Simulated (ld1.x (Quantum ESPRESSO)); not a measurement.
**manganese: ultrasoft pseudisation with BP86, fully relativistic reference atom.**

The input file (ld1.x (Quantum ESPRESSO) 7.5):

```
&input
   title='Mn', zed=25., rel=2, dft='BP', iswitch=3,
   config='[Ar] 3d5 4s1.75 4p0.25 4f-2', rel_dist='average',
   nld=7, rlderiv=4.10, eminld=-3.0, emaxld=5.0, deld=0.02
 /
 &inputp
   pseudotype=3, tm=.true., lloc=-1, rcloc=2.85,
   nlcc=.true., rcore=0.65,
   file_pseudopw='Mn.UPF', file_wfcaegen='ae.wfc', file_wfcncgen='nc.wfc', file_beta='beta', file_chi='chi', file_wfcusgen='us.wfc'
 /
7
4S  1  0   1.75   0.00  2.25  2.95  0.0
4S  1  0   0.00   0.75  2.25  2.95  0.0
4P  2  1   0.25   0.00  3.15  3.80  0.0
4P  2  1   0.00   0.25  3.15  3.80  0.0
3D  3  2   5.00   0.00  0.90  1.00  0.0
3D  3  2   0.00   1.10  0.90  1.00  0.0
4F  4  3  -2.00  -0.10  2.60  3.20  0.0
 &test
   configts(1)='3d5 4s1.75 4p0.25'
 /
```

Command:

```bash
ld1.x < Mn.in > Mn.out
```

Output (shortened: banner, matrices, multipoles, cross overlaps and the repeated all-electron block are left out):

```
Program LD1 v.7.5

     !!!!!!!!!!!!!!!!!!! WARNING !!!!!!!!!!!!!!!!!!!!!!!
     Message from routine ld1_readin:
     US requires at least two energies per channel 4F
     !!!!!!!!!!!!!!!!!!!!!!!!!!!!!!!!!!!!!!!!!!!!!!!!!!!

     !!!!!!!!!!!!!!!!!!! WARNING !!!!!!!!!!!!!!!!!!!!!!!
     Message from routine ld1_readin:
     US requires at least two energies per channel 4F
     !!!!!!!!!!!!!!!!!!!!!!!!!!!!!!!!!!!!!!!!!!!!!!!!!!!
     --------------------------- All-electron run ----------------------------

     Mn
     dirac relativistic calculation

     atomic number is 25.00
     dft =BP   lsd =0 sic =0 latt =0  beta=0.20 tr2=1.0E-14
     Exchange-correlation= BP
                           (   1   1   1   1   0   0   0)
     mesh =1187 r(mesh) = 100.09544 a.u. xmin = -7.00 dx = 0.01250
     1 Ry =  13.60569312 eV, c = 137.03599908

     n l j   nl                  e(Ry)          e(Ha)          e(eV)
     Spin orbit split results
     1 0 0.5 1S 1( 2.00)      -472.6758      -236.3379     -6431.0822
     2 0 0.5 2S 1( 2.00)       -54.7240       -27.3620      -744.5577
     2 1 0.5 2P 1( 2.00)       -46.8732       -23.4366      -637.7422
     2 1 1.5 2P 1( 4.00)       -46.1062       -23.0531      -627.3062
     3 0 0.5 3S 1( 2.00)        -6.3486        -3.1743       -86.3767
     3 1 0.5 3P 1( 2.00)        -4.1129        -2.0565       -55.9590
     3 1 1.5 3P 1( 4.00)        -4.0194        -2.0097       -54.6862
     3 2 1.5 3D 1( 2.00)        -0.5433        -0.2716        -7.3920
     3 2 2.5 3D 1( 3.00)        -0.5346        -0.2673        -7.2736
     4 0 0.5 4S 1( 1.75)        -0.4070        -0.2035        -5.5370
     4 1 0.5 4P 1( 0.08)        -0.1264        -0.0632        -1.7197
     4 1 1.5 4P 1( 0.17)        -0.1232        -0.0616        -1.6766
     Averaged results
     1 0     1S 1( 2.00)      -472.6758      -236.3379     -6431.0822
     2 0     2S 1( 2.00)       -54.7240       -27.3620      -744.5577
     2 1     2P 1( 6.00)       -46.3618       -23.1809      -630.7849
     3 0     3S 1( 2.00)        -6.3486        -3.1743       -86.3767
     3 1     3P 1( 6.00)        -4.0505        -2.0253       -55.1104
     3 2     3D 1( 5.00)        -0.5381        -0.2690        -7.3209
     4 0     4S 1( 1.75)        -0.4070        -0.2035        -5.5370
     4 1     4P 1( 0.25)        -0.1243        -0.0621        -1.6910

     final scf error:  4.4E-15 reached in  26 iterations

     Etot =   -2317.390795 Ry,   -1158.695397 Ha,  -31529.708000 eV

     Ekin =    2347.062791 Ry,    1173.531396 Ha,   31933.416076 eV
     Encl =   -5534.610986 Ry,   -2767.305493 Ha,  -75302.218625 eV
     Eh   =     974.880107 Ry,     487.440054 Ha,   13263.919570 eV
     Exc  =    -104.722708 Ry,     -52.361354 Ha,   -1424.825022 eV

     normalization and overlap integrals

     s(1S/1S) =  1.000000  <r> =   0.0609  <r2> =    0.0050  r(max) =   0.0400
     s(2S/2S) =  1.000000  <r> =   0.2792  <r2> =    0.0922  r(max) =   0.2331
     s(2P/2P) =  1.000000  <r> =   0.2451  <r2> =    0.0740  r(max) =   0.1861
     s(2P/2P) =  1.000000  <r> =   0.2480  <r2> =    0.0756  r(max) =   0.1885
     s(3S/3S) =  1.000000  <r> =   0.8513  <r2> =    0.8371  r(max) =   0.7361
     s(3P/3P) =  1.000000  <r> =   0.8981  <r2> =    0.9522  r(max) =   0.7454
     s(3P/3P) =  1.000000  <r> =   0.9073  <r2> =    0.9716  r(max) =   0.7547
     s(3D/3D) =  1.000000  <r> =   1.2157  <r2> =    1.9968  r(max) =   0.7642
     s(3D/3D) =  1.000000  <r> =   1.2223  <r2> =    2.0204  r(max) =   0.7642
     s(4S/4S) =  1.000000  <r> =   3.0603  <r2> =   10.8683  r(max) =   2.5058
     s(4P/4P) =  1.000000  <r> =   4.3276  <r2> =   22.3500  r(max) =   3.3405
     s(4P/4P) =  1.000000  <r> =   4.3744  <r2> =   22.8371  r(max) =   3.3825

     ------------------------ End of All-electron run ------------------------

     --------------------- Generating US pseudopotential ---------------------

      Generating local potential from pseudized AE potential:
      Matching radius rcloc =   2.8500

      Local pseudo, rcloc= 2.875 Estimated cut-off energy=     2.92 Ry

      Computing core charge for nlcc:

       r > 0.66 : true rho core
       r < 0.66 : rho core = a sin(br)/r    a=  16.55  b=   2.77

      Integrated core pseudo-charge :   9.08

     Fully relativistic calculation: |psi|^2

     Wfc 4S LC norm =  0.99997081 SC norm =  0.00002859 missing  0.00000060

     Wfc 4P LC norm =  0.99998557 SC norm =  0.00001436 missing  0.00000007

     Wfc 4P LC norm =  0.99998586 SC norm =  0.00001250 missing  0.00000164

     Wfc 3D LC norm =  0.99983477 SC norm =  0.00016523 missing  0.00000000

     Wfc 3D LC norm =  0.99983599 SC norm =  0.00016396 missing  0.00000005

      Wfc   4S  rcut= 2.239  Using Troullier-Martins method
      Wfc-us  4S rcutus= 2.948  Estimated cut-off energy=     5.36 Ry

      Wfc   4S  rcut= 2.239  Using Troullier-Martins method
      Wfc-us  4S rcutus= 2.948  Estimated cut-off energy=     8.90 Ry

      Wfc   4P  rcut= 3.178  Using Troullier-Martins method
      Wfc-us  4P rcutus= 3.785  Estimated cut-off energy=     5.32 Ry

      Wfc   4P  rcut= 3.178  Using Troullier-Martins method
      Wfc-us  4P rcutus= 3.785  Estimated cut-off energy=     5.31 Ry

      Wfc   4P  rcut= 3.178  Using Troullier-Martins method
      Wfc-us  4P rcutus= 3.785  Estimated cut-off energy=     6.48 Ry

      Wfc   4P  rcut= 3.178  Using Troullier-Martins method
      Wfc-us  4P rcutus= 3.785  Estimated cut-off energy=     6.43 Ry

      Wfc   3D  rcut= 0.910  Using Troullier-Martins method
      Wfc-us  3D rcutus= 1.006  Estimated cut-off energy=   111.44 Ry

      Wfc   3D  rcut= 0.910  Using Troullier-Martins method
      Wfc-us  3D rcutus= 1.006  Estimated cut-off energy=   111.41 Ry

      Wfc   3D  rcut= 0.910  Using Troullier-Martins method
      Wfc-us  3D rcutus= 1.006  Estimated cut-off energy=   117.56 Ry

      Wfc   3D  rcut= 0.910  Using Troullier-Martins method
      Wfc-us  3D rcutus= 1.006  Estimated cut-off energy=   117.46 Ry

      Wfc   4F  rcut= 2.602  Using Troullier-Martins method
      Wfc-us  4F rcutus= 3.178  Estimated cut-off energy=    13.62 Ry

      Wfc   4F  rcut= 2.602  Using Troullier-Martins method
      Wfc-us  4F rcutus= 3.178  Estimated cut-off energy=    13.62 Ry

     ------------------- End of pseudopotential generation -------------------

     Computing logarithmic derivative in   4.10577
     Computing logarithmic derivative in   4.10577
     Computing the partial wave expansion
     R is outside the sphere for l=    0 j= 0.50
     R is outside the sphere for l=    0 j= 0.50
     R is outside the sphere for l=    1 j= 0.50
     R is outside the sphere for l=    1 j= 0.50
     R is outside the sphere for l=    1 j= 1.50
     R is outside the sphere for l=    1 j= 1.50
     R is outside the sphere for l=    2 j= 1.50
     R is outside the sphere for l=    2 j= 1.50
     R is outside the sphere for l=    2 j= 2.50
     R is outside the sphere for l=    2 j= 2.50
     R is outside the sphere for l=    3 j= 2.50
     R is outside the sphere for l=    3 j= 3.50

     ---------------------- Testing the pseudopotential ----------------------

     Mn
     dirac relativistic calculation

     atomic number is 25.00   valence charge is  7.00
     dft =BP   lsd =0 sic =0 latt =0  beta=0.20 tr2=1.0E-14
     mesh =1187 r(mesh) = 100.09544 xmin = -7.00 dx = 0.01250

     n l  j  nl             e AE (Ry)       e PS (Ry)    De AE-PS (Ry)
     3 2 1.5 3D   1( 2.00)       -0.54330       -0.54330        0.00000
     3 2 2.5 3D   1( 3.00)       -0.53460       -0.53460        0.00000
     1 0 0.5 4S   1( 1.75)       -0.40696       -0.40696        0.00000
     2 1 0.5 4P   1( 0.08)       -0.12640       -0.12640       -0.00000
     2 1 1.5 4P   1( 0.17)       -0.12323       -0.12323        0.00000

     eps = 1.0E-16  iter =  4

     Etot =   -2317.390795 Ry,   -1158.695397 Ha,  -31529.708000 eV
     Etotps =   -45.784553 Ry,     -22.892277 Ha,    -622.930581 eV

     Ekin =      41.958688 Ry,      20.979344 Ha,     570.877028 eV
     Encl =     -57.515773 Ry,     -28.757886 Ha,    -782.541953 eV
     Ehrt =      27.540491 Ry,      13.770245 Ha,     374.707464 eV
     Ecxc =     -25.659478 Ry,     -12.829739 Ha,    -349.114988 eV
     (Ecc =     -15.626890 Ry,      -7.813445 Ha,    -212.614670 eV)
     Epseu=     -32.108481 Ry,     -16.054240 Ha,    -436.858132 eV

     ---------------------- End of pseudopotential test ----------------------
```

Generation and configuration tests took about 2.5 s on one core of a shared server CPU.

Transferability test of the new file with ld1.x, input:

```
&input
   title='Mn', zed=25., rel=2, dft='BP', iswitch=2,
   config='[Ar] 3d5 4s1.75 4p0.25 4f-2', rel_dist='average'
 /
 &test
   file_pseudo='Mn.UPF', nconf=8,
   configts(1)='3d5 4s1.75 4p0.25',
   configts(2)='3d5 4s2 4p0',
   configts(3)='3d5 4s1 4p0',
   configts(4)='3d5 4s0 4p0',
   configts(5)='3d6 4s1 4p0',
   configts(6)='3d5 4s0 4p2',
   configts(7)='3d5.5 4s1.5 4p0',
   configts(8)='3d4 4s0 4p0'
 /
```

```bash
ld1.x < Mn.test.in > Mn.test.out
```

Pseudopotential blocks of its output, shortened (energy terms left out):

```
     ---------------------- Testing the pseudopotential ----------------------

     n l  j  nl             e AE (Ry)       e PS (Ry)    De AE-PS (Ry)
     3 2 1.5 3D   1( 2.00)       -0.54330       -0.54330        0.00000
     3 2 2.5 3D   1( 3.00)       -0.53460       -0.53460        0.00000
     1 0 0.5 4S   1( 1.75)       -0.40696       -0.40696        0.00000
     2 1 0.5 4P   1( 0.08)       -0.12640       -0.12640       -0.00000
     2 1 1.5 4P   1( 0.17)       -0.12323       -0.12323        0.00000

     eps = 1.2E-16  iter =  4

     Etot =   -2317.390795 Ry,   -1158.695397 Ha,  -31529.708000 eV
     Etotps =   -45.784553 Ry,     -22.892277 Ha,    -622.930581 eV

     ---------------------- End of pseudopotential test ----------------------

          ---------------------- Testing the pseudopotential ----------------------

     n l  j  nl             e AE (Ry)       e PS (Ry)    De AE-PS (Ry)
     3 2 1.5 3D   1( 2.00)       -0.51315       -0.51352        0.00037
     3 2 2.5 3D   1( 3.00)       -0.50447       -0.50484        0.00036
     1 0 0.5 4S   1( 2.00)       -0.38726       -0.38715       -0.00011
     2 1 0.5 4P   1( 0.00)       -0.10987       -0.10985       -0.00003
     2 1 1.5 4P   1( 0.00)       -0.10680       -0.10678       -0.00003

     eps = 7.7E-15  iter =  7

     Etot =   -2317.461056 Ry,   -1158.730528 Ha,  -31530.663957 eV
     Etotps =   -45.854805 Ry,     -22.927402 Ha,    -623.886402 eV
     dEtot_ae =      -0.070262 Ry
     dEtot_ps =      -0.070252 Ry,   Delta E=      -0.000010 Ry

     ---------------------- End of pseudopotential test ----------------------

          ---------------------- Testing the pseudopotential ----------------------

     n l  j  nl             e AE (Ry)       e PS (Ry)    De AE-PS (Ry)
     3 2 1.5 3D   1( 2.00)       -1.11313       -1.10898       -0.00416
     3 2 2.5 3D   1( 3.00)       -1.10429       -1.10017       -0.00412
     1 0 0.5 4S   1( 1.00)       -0.88813       -0.88954        0.00141
     2 1 0.5 4P   1( 0.00)       -0.54218       -0.54319        0.00101
     2 1 1.5 4P   1( 0.00)       -0.53667       -0.53766        0.00099

     eps = 6.1E-15  iter =  9

     Etot =   -2316.828557 Ry,   -1158.414279 Ha,  -31522.058371 eV
     Etotps =   -45.221812 Ry,     -22.610906 Ha,    -615.274102 eV
     dEtot_ae =       0.562237 Ry
     dEtot_ps =       0.562741 Ry,   Delta E=      -0.000503 Ry

     ---------------------- End of pseudopotential test ----------------------

          ---------------------- Testing the pseudopotential ----------------------

     n l  j  nl             e AE (Ry)       e PS (Ry)    De AE-PS (Ry)
     3 2 1.5 3D   1( 2.00)       -1.79823       -1.78753       -0.01069  !
     3 2 2.5 3D   1( 3.00)       -1.78913       -1.77855       -0.01058  !
     1 0 0.5 4S   1( 0.00)       -1.41655       -1.42300        0.00645  !
     2 1 0.5 4P   1( 0.00)       -1.00702       -1.01303        0.00600  !
     2 1 1.5 4P   1( 0.00)       -0.99897       -1.00490        0.00593  !

     eps = 3.2E-16  iter = 10

     Etot =   -2315.674170 Ry,   -1157.837085 Ha,  -31506.352130 eV
     Etotps =   -44.064077 Ry,     -22.032038 Ha,    -599.522309 eV
     dEtot_ae =       1.716625 Ry
     dEtot_ps =       1.720476 Ry,   Delta E=      -0.003852 Ry

     ---------------------- End of pseudopotential test ----------------------
```

The test run then stopped with an error in chargeps: “negative rho”.
